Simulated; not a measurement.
A set of 12 reactions (group exchange), with CCSD(T)/CBS values in kJ/mol:

```tsv
reaction	ΔE
`[GeH3][GeH2][GeH2][GeH3]` + CH₄ → `[CH3][GeH2][GeH3]` + `[GeH3][GeH3]`	64.3
`O=C(O)[SeH]` + `BCl` → `ClB[SeH]` + `O=CO`	-105.3
`CC(F)F` + `[SiH3][GeH3]` → `F[CH](F)[GeH2][SiH3]` + CH₄	18.7
`O[Si](S)(S)Cl` + SiH₄ → `O[Si]([SiH3])(S)Cl` + H₂S	65.4
`CC(C)C(C)O` + `OCS` → `CC(O)S` + `CC(C)CO`	-2.0
`C[N](C)[Al]([OH])[OH]` + `B1C[SiH2]1` → `[OH][Al]([OH])[CH]1B[SiH2]1` + `CNC`	9.9
`F[SiH]([SiH3])C[SiH3]` + `C1=NC1` → `[SiH3]C1=NC1` + `F[SiH2]C[SiH3]`	-22.3
`CC[SeH]` + `O[SiH](O)[SiH3]` → `C[SiH2][SiH](O)O` + `C[SeH]`	-31.2
`F[SiH]([SiH3])C[SiH3]` + `[AlH3]` → `F[SiH]([SiH3])[CH2][AlH2]` + SiH₄	-20.4
`COB(C)O[SiH3]` + `CC1=CN1` → `[SiH3]C1=CN1` + `COB(C)OC`	142.0
`SC[SiH2][SbH2]` + `C[SiH2]Cl` → `C[SiH](Cl)[SbH2]` + `[SiH3]CS`	3.7
`CC(C)=N` + `ClC1C[SiH2]1` → `CC1(Cl)C[SiH2]1` + `CC=N`	9.7
```

Computed with an electronic-structure code on PBE0-D4/def2-TZVP structures; ΔE is electronic, products minus reactants. CCSD(T)/CBS adds triple-zeta CCSD(T) − MP2 to the extrapolated MP2 energy (def2 sets, frozen cores). This one scheme is used for every species. Functionals use def2-TZVPP. def2 core potentials past Kr. For Ge, Sb, Se outer-core shells are correlated without core-valence functions, which leaves a few kJ/mol of doubt a bond. Scalar relativity is left out up to krypton. Each species was taken in one conformer, which may not be the lowest.

**Question.** Give the mean, mean absolute and largest difference (level minus CCSD(T)/CBS, kJ/mol) for: PBE0-D4, ωB97X-V, ωB97M-V, B2PLYP, r2SCAN, PBE0, HF/def2-TZVPP, MP2/def2-TZVPP, CCSD/def2-TZVPP, CCSD(T)/def2-TZVPP, HF/def2-QZVPP, HF/CBS(def2), MP2/CBS(def2), CCSD/CBS(def2). (Best estimate.)

**Answer.** The calculation gave: 
```
             level  mean  mean absolute  largest
           PBE0-D4  -0.4            3.8     10.9
           ωB97X-V   0.5            2.2      6.8
           ωB97M-V   0.0            2.1      5.3
            B2PLYP   0.7            2.8      8.2
            r2SCAN  -0.6            3.0     -7.9
              PBE0  -0.6            4.0      7.7
     HF/def2-TZVPP   4.2            9.0     19.9
    MP2/def2-TZVPP   0.5            2.5      9.3
   CCSD/def2-TZVPP   0.8            2.0      4.8
CCSD(T)/def2-TZVPP   0.1            1.1      2.3
     HF/def2-QZVPP   4.3            9.5     20.1
      HF/CBS(def2)   4.3            9.5     20.2
     MP2/CBS(def2)   0.5            2.9      9.9
    CCSD/CBS(def2)   0.7            1.5      3.3
```

The largest T1 diagnostic in the set is 0.016, for `O=CO` (customary mark 0.02).

CCSD(T)/CBS is a level of theory with its own doubt, and the functionals carry their triple-zeta basis error, so these figures describe this set and don't rank the functionals.

Wall-clock times of runs on species here (3 to 18 atoms): PBE0-D4/def2-TZVPP single point (45 runs), 0.25 to 17 s each on 2 to 4 threads, plus one NVIDIA H100 GPU for 6 of the runs; CCSD(T)/def2-QZVPP single point (8 runs), 4.8 s to 8 min each on 2 threads, plus one NVIDIA H100 GPU for 2 of the runs; MP2/def2-QZVPP single point (37 runs), 2.5 to 62 s each on 2 to 4 threads, plus one NVIDIA H100 GPU for 7 of the runs; PBE0-D4/def2-TZVP vibrational analysis (34 runs), 1.7 s to 4.8 min each on 2 to 4 threads, plus one NVIDIA H100 GPU for 2 of the runs. They ran on various AMD EPYC, Arm Neoverse and Intel Xeon processors (where recorded). Some hosts and some GPUs were shared, and the program was a development build.
